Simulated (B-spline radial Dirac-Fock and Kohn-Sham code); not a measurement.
# Binding energies of Ac⁴⁹⁺

System: Ac⁴⁹⁺, 1s2 2s2 2p6 3s2 3p6 3d10 4s2 4p6 4d4; nuclear rms radius 5.6697 fm (A = 227).

The run's input, task.json:

```json
{"items": [{
  "Z": 89,
  "q": 49,
  "cfg": [[1, 0, 2], [2, 0, 2], [2, 1, 6], [3, 0, 2], [3, 1, 6], [3, 2, 10], [4, 0, 2], [4, 1, 6], [4, 2, 4]],
  "A": 227,
  "rrms": 5.6697,
  "do": ["binding"]
}]}
```

Command: `python xray_run.py task.json out`

Method: Dirac-Fock energy differences between relaxed states, corrected for Breit and QED terms. Computed with a B-spline atomic structure program. Correlation and solid-state effects are left out. Energies are counted from the vacuum level.

All terms are in eV, carry their sign (relaxation lowers the binding energy) and add up to the binding energy; ⟨r⟩ is the mean radius of the orbital in the initial state.

```csv
subshell,−ε (Koopmans),relaxation,Breit,QED,binding energy,⟨r⟩ (bohr)
K (1s),109986.2,-67.39,-430.07,-227.61,109261.1,0.014
L1 (2s),22474.3,-27.96,-53.62,-36.89,22355.8,0.059
L2 (2p1/2),21711.4,-33.22,-87.33,-2.32,21588.6,0.048
L3 (2p3/2),18455.1,-28.09,-48.43,-4.64,18374.0,0.058
M1 (3s),7456.4,-7.42,-11.44,-8.90,7428.7,0.153
M2 (3p1/2),7117.7,-8.42,-18.56,-0.83,7089.9,0.144
M3 (3p3/2),6345.7,-6.89,-9.94,-1.28,6327.6,0.160
M4 (3d3/2),5815.4,-9.09,-8.44,0.62,5798.5,0.139
M5 (3d5/2),5656.8,-8.46,-5.76,0.22,5642.8,0.144
N1 (4s),3398.6,-1.15,-3.61,-2.83,3391.0,0.311
N2 (4p1/2),3239.9,-1.28,-5.72,-0.25,3232.7,0.307
N3 (4p3/2),2993.1,-1.04,-3.02,-0.41,2988.6,0.332
"N4,5 (4d)",2735.2,-1.13,-1.89,0.11,2732.3,0.326
```

For the deepest level, K (1s), the Breit terms make up -0.394 % of the binding energy, QED -0.208 % and orbital relaxation -0.062 %.

Spin-orbit splittings: 2p 3214.6 eV, 3p 762.3 eV, 3d 155.7 eV, 4p 244.0 eV.

Going to the tabulated ground configuration of the next ion removes an electron from N4,5 (4d), computed at 2732.3 eV. NIST lists 2762 ± 4 eV as the ionisation energy of this species (theoretical), +29.74 eV from the computed value. Where a p, d or f shell is open in either ion the computed value averages over both j values and all terms, while the table refers to the lowest levels; that difference holds spin-orbit splitting (largest in heavy or highly charged ions), term energies where several electrons share open shells, and correlation, and it can reach 10 % or more.
